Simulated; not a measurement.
Geometry optimisation, RHF/def2-SVP.

The input (input.yaml):

```yaml
crystal:
  periodic: [false, false, false]
  atoms:
    - { symbol: Si, position_ang: [-1.309244, -0.103322, 0.202982] }
    - { symbol: C, position_ang: [0.255522, 0.184926, -0.80592] }
    - { symbol: C, position_ang: [0.005826, 0.856066, -2.165082] }
    - { symbol: H, position_ang: [-1.351688, -1.460002, 0.797347] }
    - { symbol: H, position_ang: [-1.434601, 0.889423, 1.29812] }
    - { symbol: H, position_ang: [-2.503489, 0.031795, -0.670525] }
    - { symbol: H, position_ang: [1.160692, -0.589752, 1.261165] }
    - { symbol: As, position_ang: [1.141165, -1.472914, 2.476229] }
    - { symbol: H, position_ang: [0.945033, 0.803624, -0.229558] }
    - { symbol: H, position_ang: [0.759186, -0.771539, -0.96506] }
    - { symbol: H, position_ang: [0.943685, 1.021788, -2.698228] }
    - { symbol: H, position_ang: [-0.482253, 1.826696, -2.053521] }
    - { symbol: H, position_ang: [-0.632991, 0.243661, -2.803398] }
    - { symbol: H, position_ang: [0.150415, -0.630322, 3.240971] }
    - { symbol: H, position_ang: [2.352842, -0.830229, 3.114479] }
basis:
  gaussian: { orbitals: def2-SVP }
hamiltonian:
  xc: hf
relax:
  f_tol: 0.03
  max_steps: 50
```

Launched with:

```bash
$ dft run input.yaml --threads 2 --pin off --max-ram 3072MiB --backend cpu --events-out ev --progress --plain --runs-dir out
```

Problem. Where does it end, and by what steps?

Solution. The forces met the threshold. After 11 steps the energy has fallen by 0.357 eV; H7 moved furthest, 1.28 Å.

| step | energy less start (eV) | largest force component (eV/Å) | accepted |
| --- | --- | --- | --- |
| 0 | 0.0000 | 0.627 | yes |
| 1 | -0.1403 | 0.221 | yes |
| 2 | -0.2144 | 0.162 | yes |
| 3 | -0.2640 | 0.039 | yes |
| 4 | -0.2935 | 0.118 | yes |
| 5 | -0.3185 | 0.114 | yes |
| 6 | -0.3337 | 0.218 | yes |
| 7 | -0.3420 | 0.246 | yes |
| 8 | -0.3500 | 0.154 | yes |
| 9 | -0.3560 | 0.083 | yes |
| 10 | -0.3569 | 0.043 | yes |
| 11 | -0.3575 | 0.018 | yes |

```xyz
15
Properties=species:S:1:pos:R:3
Si -1.633 -0.019 -0.225
C -0.036 0.131 -1.228
C -0.089 1.131 -2.388
H -1.453 -0.992 0.882
H -2.009 1.294 0.359
H -2.751 -0.484 -1.084
H 1.917 -1.050 2.190
As 1.779 -1.792 3.498
H 0.769 0.402 -0.538
H 0.217 -0.865 -1.604
H 0.861 1.165 -2.925
H -0.303 2.142 -2.036
H -0.864 0.866 -3.111
H 0.694 -0.889 4.032
H 2.900 -1.042 4.177
```

Run time: 25 s on 2 threads of Intel(R) Xeon(R) Platinum 8488C (Sapphire Rapids), on a shared host, peak memory 0.34 GiB.
